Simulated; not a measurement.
Reactions of H$_{12}$MgN$_{2}$Si$_{4}$, SMILES `[SiH3][N]([SiH3])[Mg][N]([SiH3])[SiH3]`.

Gas-phase electronic energies from the program, PBE0-D4/def2-TZVP geometries. CCSD(T)/CBS adds triple-zeta CCSD(T) − MP2 to the extrapolated MP2 energy (def2 sets, frozen cores). This one scheme is used for every species. Functionals use def2-TZVPP. Elements past krypton have def2 core potentials. For Ge, In, Mg outer-core shells are correlated without core-valence functions, which leaves a few kJ/mol of doubt a bond. Scalar relativity is left out up to krypton. One conformer a species, not always the lowest.

```json
{"reaction": "`[SiH3][N]([SiH3])[Mg][N]([SiH3])[SiH3]` + `CBO` → `[OH][Mg][N]([SiH3])[SiH3]` + `CBN([SiH3])[SiH3]`", "PBE0-D4 (kcal/mol)": "2.5", "B97M-V (kcal/mol)": "3.9", "CCSD(T)/def2-SVP (kcal/mol)": "1.8"}
{"reaction": "`[SiH3][N]([SiH3])[Mg][N]([SiH3])[SiH3]` + `[F][In]([Cl])[O][SiH3]` → `[SiH3][O][Mg][N]([SiH3])[SiH3]` + `[F][In]([Cl])[N]([SiH3])[SiH3]`", "PBE0-D4 (kcal/mol)": "-10.8", "B97M-V (kcal/mol)": "-9.8", "CCSD(T)/def2-SVP (kcal/mol)": "-15.0"}
{"reaction": "`[SiH3][N]([SiH3])[Mg][N]([SiH3])[SiH3]` + `O[Si]Cl` → `[OH][Mg][N]([SiH3])[SiH3]` + `[SiH3]N([SiH3])[Si]Cl`", "PBE0-D4 (kcal/mol)": "2.7", "B97M-V (kcal/mol)": "5.1", "CCSD(T)/def2-SVP (kcal/mol)": "-2.5"}
{"reaction": "`[SiH3][N]([SiH3])[Mg][N]([SiH3])[SiH3]` + `S[Si]Cl` → `[SiH3][N]([SiH3])[Mg][Cl]` + `[SiH3]N([SiH3])[Si]S`", "PBE0-D4 (kcal/mol)": "-14.9", "B97M-V (kcal/mol)": "-13.6", "CCSD(T)/def2-SVP (kcal/mol)": "-19.3"}
{"reaction": "`[SiH3][N]([SiH3])[Mg][N]([SiH3])[SiH3]` + `[SiH]Cl` → `[SiH3][N]([SiH3])[Mg][Cl]` + `[SiH]N([SiH3])[SiH3]`", "PBE0-D4 (kcal/mol)": "-21.3", "B97M-V (kcal/mol)": "-20.8", "CCSD(T)/def2-SVP (kcal/mol)": "-26.2"}
{"reaction": "`[SiH3][N]([SiH3])[Mg][N]([SiH3])[SiH3]` + `BC` → `[MgH][N]([SiH3])[SiH3]` + `CBN([SiH3])[SiH3]`", "PBE0-D4 (kcal/mol)": "-8.3", "B97M-V (kcal/mol)": "-11.2", "CCSD(T)/def2-SVP (kcal/mol)": "-9.9"}
{"reaction": "`[SiH3][N]([SiH3])[Mg][N]([SiH3])[SiH3]` + `[NH2][GeH]([F])[Cl]` → `[NH2][Mg][N]([SiH3])[SiH3]` + `[F][GeH]([Cl])[N]([SiH3])[SiH3]`", "PBE0-D4 (kcal/mol)": "7.6", "B97M-V (kcal/mol)": "8.1", "CCSD(T)/def2-SVP (kcal/mol)": "4.8"}
```

Question: Give the CCSD(T)/CBS values in the same order. (An estimate is asked.)

Answer: The calculation gave: 2.9, -12.1, 3.6, -13.3, -19.6, -3.7, 8.0 kcal/mol.

Largest T1 diagnostic: 0.015, for `[F][In]([Cl])[O][SiH3]`.

Wall times of runs on species here (3 to 19 atoms): PBE0-D4/def2-TZVPP single point (19 runs), 0.35 to 29 s each on 2 to 4 threads, plus one NVIDIA H100 GPU for 5 of the runs; B97M-V/def2-TZVPP single point (19 runs), 0.9 to 23 s each on 2 to 4 threads, plus one NVIDIA H100 GPU for 5 of the runs; CCSD(T)/def2-TZVPP single point (19 runs), 1.2 s to 5.4 min each on 2 to 4 threads, plus one NVIDIA H100 GPU for 7 of the runs; PBE0-D4/def2-TZVP vibrational analysis (18 runs), 4.3 s to 7.4 min each on 2 to 4 threads, plus one NVIDIA H100 GPU for 6 of the runs. They ran on various AMD EPYC, Arm Neoverse and Intel Xeon processors (where recorded). Some hosts and some GPUs were shared, so the times are rough. The program was a development build.
